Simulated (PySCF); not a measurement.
**Continuum solvent and chemical shifts**

Mapped SMILES: `[CH2:1]=[CH:2][O:3][SiH2:4][NH:5][CH3:6]`. Hydrogens are named by the atom that carries them. Ha(C1) is cis to O3; Hb(C1) is trans to O3.

GIAO PBE0/pcSseg-1 in PySCF 2.14 on one PBE0-D3(BJ)/def2-SVP conformer, non-relativistic, equivalent nuclei averaged. Solvents enter as an IEF-PCM continuum (tetrahydrofuran with ε = 7.4, dimethylsulfoxide with ε = 46.8) around the gas-phase geometry. Shifts are referred to TMS computed in the same medium.

Gas phase, δ in ppm: C2 154.1, C1 98.7, C6 31.7, Si4 -29.2, H(C2) 6.38, Ha(C1) 4.81, H(Si4) 4.54, Hb(C1) 4.31, H(C6) 2.71, H(N5) 0.93. Dipole moment 2.19 D.

Question: How does each δ change in the continuum?

Answer: 
```json
{"atoms": "C2", "environment": "alkene carbon bearing oxygen", "Δδ, tetrahydrofuran": "+2.8", "Δδ, dimethylsulfoxide": "+3.5"}
{"atoms": "C1", "environment": "β carbon of an enol-ether or enamine type C=C", "Δδ, tetrahydrofuran": "-0.9", "Δδ, dimethylsulfoxide": "-1.1"}
{"atoms": "C6", "environment": "methyl carbon bonded to N", "Δδ, tetrahydrofuran": "+0.5", "Δδ, dimethylsulfoxide": "+0.6"}
{"atoms": "Si4", "environment": "silicon bonded to N, O, 2 H", "Δδ, tetrahydrofuran": "+0.3", "Δδ, dimethylsulfoxide": "+0.3"}
{"atoms": "H(C2)", "environment": "hydrogen on an alkene carbon bearing oxygen", "Δδ, tetrahydrofuran": "+0.23", "Δδ, dimethylsulfoxide": "+0.30"}
{"atoms": "Ha(C1)", "environment": "hydrogen on a β carbon of an enol-ether or enamine type C=C", "Δδ, tetrahydrofuran": "-0.04", "Δδ, dimethylsulfoxide": "-0.06"}
{"atoms": "H(Si4)", "environment": "hydrogen on a silicon bonded to N, O", "Δδ, tetrahydrofuran": "-0.02", "Δδ, dimethylsulfoxide": "-0.02"}
{"atoms": "Hb(C1)", "environment": "hydrogen on a β carbon of an enol-ether or enamine type C=C", "Δδ, tetrahydrofuran": "+0.12", "Δδ, dimethylsulfoxide": "+0.16"}
{"atoms": "H(C6)", "environment": "hydrogen on a methyl carbon bonded to N", "Δδ, tetrahydrofuran": "+0.03", "Δδ, dimethylsulfoxide": "+0.04"}
{"atoms": "H(N5)", "environment": "hydrogen on a nitrogen bonded to C, Si", "Δδ, tetrahydrofuran": "+0.57", "Δδ, dimethylsulfoxide": "+0.70"}
```

Changes are relative to the gas phase. The dipole moment becomes 2.63 D in tetrahydrofuran, 2.73 D in dimethylsulfoxide.

Question: Which of the listed nuclei move most (in ppm), and what does the model miss? (N and O are left out, as their reference compounds move with the solvent too.)

Answer: C2 (alkene carbon bearing oxygen, +3.5 ppm) in dimethylsulfoxide. A continuum only polarises the solute; specific hydrogen bonds, the anisotropy of aromatic solvents and changes of geometry or conformer are outside it.

Time and hardware: 3 timed runs behind this (PBE0/pcSseg-1 NMR shielding; inputs of 15 atoms) took 14 to 16 s of wall time each, on one thread of Arm Neoverse V2. The hosts were shared, so the times are rough.
